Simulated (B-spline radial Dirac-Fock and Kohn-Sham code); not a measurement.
## K-shell conversion coefficients of Md against transition energy

Level of theory: a Dirac-Hartree-Slater potential of the neutral atom with a Latter tail (no hole, which puts coefficients of high multipoles low close above an edge), finite nucleus with surface currents; a radial B-spline solver. Subshells within 1 keV of threshold and pair formation are left out.

| energy (keV) | E4 | E5 | M2 | M3 | M4 | M5 |
| --- | --- | --- | --- | --- | --- | --- |
| 154 | 0.0142 | 0.00342 | 34.9 | 29.0 | 10.8 | 2.58 |
| 200 | 0.302 | 0.430 | 15.3 | 22.5 | 28.2 | 34.1 |
| 304 | 0.434 | 0.916 | 4.12 | 7.43 | 13.1 | 23.4 |
| 388 | 0.328 | 0.708 | 1.96 | 3.56 | 6.43 | 11.8 |
| 496 | 0.218 | 0.456 | 0.949 | 1.68 | 2.97 | 5.31 |
| 500 | 0.215 | 0.449 | 0.927 | 1.64 | 2.89 | 5.17 |
| 519 | 0.201 | 0.416 | 0.832 | 1.46 | 2.57 | 4.56 |
| 740 | 0.100 | 0.191 | 0.306 | 0.507 | 0.835 | 1.38 |
| 959 | 0.0593 | 0.106 | 0.151 | 0.242 | 0.378 | 0.589 |
| 1000 | 0.0544 | 0.0959 | 0.135 | 0.215 | 0.334 | 0.515 |
| 1110 | 0.0440 | 0.0756 | 0.103 | 0.161 | 0.246 | 0.371 |
| 1290 | 0.0324 | 0.0539 | 0.0696 | 0.108 | 0.160 | 0.234 |
| 1950 | 0.0142 | 0.0218 | 0.0244 | 0.0368 | 0.0519 | 0.0710 |
| 2000 | 0.0135 | 0.0206 | 0.0229 | 0.0346 | 0.0486 | 0.0663 |
| 2060 | 0.0127 | 0.0194 | 0.0213 | 0.0321 | 0.0450 | 0.0611 |

Q: How fast do they fall between 1950 and 2060 keV?

A: As powers of the energy: E4 E^-1.99, E5 E^-2.14, M2 E^-2.50, M3 E^-2.51, M4 E^-2.61, M5 E^-2.73. Within one type (E or M) the higher multipoles fall faster.

Values without a named source are computed, but for edge energies of neutral atoms, which are taken from tables.
